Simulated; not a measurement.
Reactions of CH6BClOSi, SMILES `CB[SiH](O)Cl`.

Gas-phase electronic energies from the program, PBE0-D4/def2-TZVP geometries. CCSD(T)/CBS adds triple-zeta CCSD(T) − MP2 to the extrapolated MP2 energy (def2 sets, frozen cores). This one scheme is used for every species. Functionals use def2-TZVPP. def2 core potentials past Kr. For Ge, I outer-core shells are correlated without core-valence functions, which leaves a few kJ/mol of doubt a bond. Scalar relativity is left out up to krypton. Each species was taken in one conformer, which may not be the lowest. Close contacts that the SMILES don't draw, and that count in the energies: S···B 2.13 Å in `CB[SiH](O)S`.

```json
{"reaction": "`CB[SiH](O)Cl` + H₂ → `CB[SiH2]Cl` + H₂O", "B2PLYP (kJ/mol)": "81", "r2SCAN-D4 (kJ/mol)": "87", "PBE0-D4 (kJ/mol)": "75"}
{"reaction": "`CB[SiH](O)Cl` → `CB(Cl)O[SiH3]`", "B2PLYP (kJ/mol)": "-160", "r2SCAN-D4 (kJ/mol)": "-155", "PBE0-D4 (kJ/mol)": "-148"}
{"reaction": "`CB[SiH](O)Cl` + HI → `CB[SiH](O)I` + HCl", "B2PLYP (kJ/mol)": "8", "r2SCAN-D4 (kJ/mol)": "2", "PBE0-D4 (kJ/mol)": "-1"}
{"reaction": "`CB[SiH](O)Cl` + H₂S → `CB[SiH](O)S` + HCl", "B2PLYP (kJ/mol)": "54", "r2SCAN-D4 (kJ/mol)": "38", "PBE0-D4 (kJ/mol)": "34"}
{"reaction": "`CB[SiH](O)Cl` + `C[SiH](O)O` → `C[Si@@H](O)O[Si@H](O)Cl` + `BC`", "B2PLYP (kJ/mol)": "-159", "r2SCAN-D4 (kJ/mol)": "-157", "PBE0-D4 (kJ/mol)": "-147"}
{"reaction": "`CB[SiH](O)Cl` + `N[SiH2][AlH2]` → `N[SiH](O)Cl` + `CB[SiH2][AlH2]`", "B2PLYP (kJ/mol)": "-54", "r2SCAN-D4 (kJ/mol)": "-62", "PBE0-D4 (kJ/mol)": "-58"}
{"reaction": "`CB[SiH](O)Cl` + SiH₄ → `CB[SiH](O)[SiH3]` + HCl", "B2PLYP (kJ/mol)": "120", "r2SCAN-D4 (kJ/mol)": "111", "PBE0-D4 (kJ/mol)": "104"}
{"reaction": "`CB[SiH](O)Cl` + `[NH2][GeH2][OH]` → `[OH][GeH2][NH][SiH](O)Cl` + `BC`", "B2PLYP (kJ/mol)": "-118", "r2SCAN-D4 (kJ/mol)": "-114", "PBE0-D4 (kJ/mol)": "-108"}
{"reaction": "`CB[SiH](O)Cl` → `CBO` + `[SiH]Cl`", "B2PLYP (kJ/mol)": "118", "r2SCAN-D4 (kJ/mol)": "146", "PBE0-D4 (kJ/mol)": "138"}
{"reaction": "`CB[SiH](O)Cl` → `CB(Cl)[SiH2]O`", "B2PLYP (kJ/mol)": "11", "r2SCAN-D4 (kJ/mol)": "10", "PBE0-D4 (kJ/mol)": "9"}
```

Q: Give the CCSD(T)/CBS values in the same order. (An estimate is asked.)

A: Computed: 79, -155, 1, 48, -160, -56, 115, -119, 131, 11 kJ/mol.

Largest T1 diagnostic: 0.014, for `CB[SiH2][AlH2]`.

Wall times of runs on species here (2 to 14 atoms): PBE0-D4/def2-TZVPP single point (23 runs), 0.05 to 9.5 s each on 2 to 4 threads, plus one NVIDIA H100 GPU for 2 of the runs; r2SCAN-D4/def2-TZVPP single point (23 runs), 0.2 to 11 s each on 2 to 4 threads, plus one NVIDIA H100 GPU for 2 of the runs; PBE0-D4/def2-TZVP vibrational analysis (16 runs), 0.15 s to 4.4 min each on 2 to 4 threads; CCSD(T)/def2-TZVPP single point (23 runs), 0.1 s to 13 min each on 2 to 4 threads, plus one NVIDIA H100 GPU for 2 of the runs. They ran on various AMD EPYC and Arm Neoverse processors (where recorded). Some hosts and some GPUs were shared with other jobs. The program was a development build.
